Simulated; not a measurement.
Results of a calculation; reference values are marked as such.
No2+, configuration [Rn] 5f13.5 7p0.5 (fractional occupations, a model configuration). Level of theory: Dirac Kohn-Sham, PBEsol, spin-unpolarised, spherical densities, point nucleus; open shells fill j = l - 1/2 first (a radial shooting solver on a logarithmic mesh with Libxc functionals).

Unscreened Slater integrals over Kohn-Sham orbitals (eV). Large and small components are both included. Empty in this configuration: 7p3/2.

| integral | value |
|---|---|
| F0(7p1/2,7p1/2) | 6.6403 |
| F0(7p1/2,5f7/2) | 8.5015 |
| G4(7p1/2,5f7/2) | 0.36775 |
| F0(7p1/2,5f5/2) | 8.5220 |
| G2(7p1/2,5f5/2) | 0.39101 |
| F0(7p1/2,6p3/2) | 8.1894 |
| G2(7p1/2,6p3/2) | 0.64071 |
| F0(7p1/2,7p3/2) | 6.0986 |
| G2(7p1/2,7p3/2) | 3.0881 |
| F0(5f7/2,5f7/2) | 23.714 |
| F2(5f7/2,5f7/2) | 11.641 |
| F4(5f7/2,5f7/2) | 7.5751 |
| F6(5f7/2,5f7/2) | 5.5553 |
| F0(5f7/2,5f5/2) | 24.113 |
| F2(5f7/2,5f5/2) | 11.854 |
| F4(5f7/2,5f5/2) | 7.7207 |
| G2(5f7/2,5f5/2) | 11.831 |
| G4(5f7/2,5f5/2) | 7.7088 |
| G6(5f7/2,5f5/2) | 5.6570 |
| F0(5f7/2,6p3/2) | 17.593 |
| F2(5f7/2,6p3/2) | 7.2961 |
| G2(5f7/2,6p3/2) | 4.4354 |
| G4(5f7/2,6p3/2) | 3.2956 |
| F0(5f7/2,7p3/2) | 7.3958 |
| F2(5f7/2,7p3/2) | 1.1594 |
| G2(5f7/2,7p3/2) | 0.31659 |
| G4(5f7/2,7p3/2) | 0.28044 |
| F0(5f5/2,5f5/2) | 24.531 |
| F2(5f5/2,5f5/2) | 12.089 |
| F4(5f5/2,5f5/2) | 7.8846 |
| F0(5f5/2,6p3/2) | 17.741 |
| F2(5f5/2,6p3/2) | 7.1994 |
| G2(5f5/2,6p3/2) | 4.1871 |
| G4(5f5/2,6p3/2) | 3.1403 |
| F0(5f5/2,7p3/2) | 7.4114 |
| F2(5f5/2,7p3/2) | 1.1184 |
| G2(5f5/2,7p3/2) | 0.30294 |
| G4(5f5/2,7p3/2) | 0.26811 |
| F0(6p3/2,6p3/2) | 15.230 |
| F2(6p3/2,6p3/2) | 8.3105 |
| F0(6p3/2,7p3/2) | 7.1516 |
| F2(6p3/2,7p3/2) | 1.7627 |
| G0(6p3/2,7p3/2) | 0.32918 |
| G2(6p3/2,7p3/2) | 0.45590 |
| F0(7p3/2,7p3/2) | 5.7093 |
| F2(7p3/2,7p3/2) | 3.1603 |

Time and hardware: the calculation behind this took 0.26 s of wall time on one thread (processor not recorded).
